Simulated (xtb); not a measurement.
Here is a job for xtb.
```
$ xtb mol.xyz --gfn 1 --uhf 3 --json

# file mol.xyz
1

N      0.00000000     0.00000000     0.00000000
```

Problem. What total energy does GFN1-xTB (xtb 6.7.1) give?

Solution. -2.8953 Eh
